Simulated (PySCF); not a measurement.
Al(H)(F)2(AsH3) (AlAsF2H4), SMILES [AsH3].[F][AlH][F] (of its parts, which are bonded in the computed structure), neutral, multiplicity 1.

Geometry optimised at B3LYP-D3(BJ)/def2-SVP. The structure was generated by enumeration; whether it is a known compound was not checked.

The numbers are results of C-PCM-B3LYP/def2-SVP in PySCF 2.14.0, not measurements.

The values are the electrostatic part of the solvation free energy, E(continuum) − E(gas) at the gas-phase geometry, in a cavity of scaled van der Waals radii (PySCF's table); cavitation and dispersion terms are not included. A continuum can't describe solvent molecules that bind to the metal. In vacuum the orbital gap is 7.69 eV. The dipole moment in vacuum is 4.53 D.

Computed values in water (ε = 78.36), tetrahydrofuran (ε = 7.43), methanol (ε = 32.61):
```
solvent              ε  ΔG(elec) (kcal/mol)  dipole (D)  gap (eV)
---------------  -----  -------------------  ----------  --------
water            78.36                 -9.8        5.47      8.12
tetrahydrofuran   7.43                 -8.5        5.33      8.09
methanol         32.61                 -9.6        5.45      8.11
```
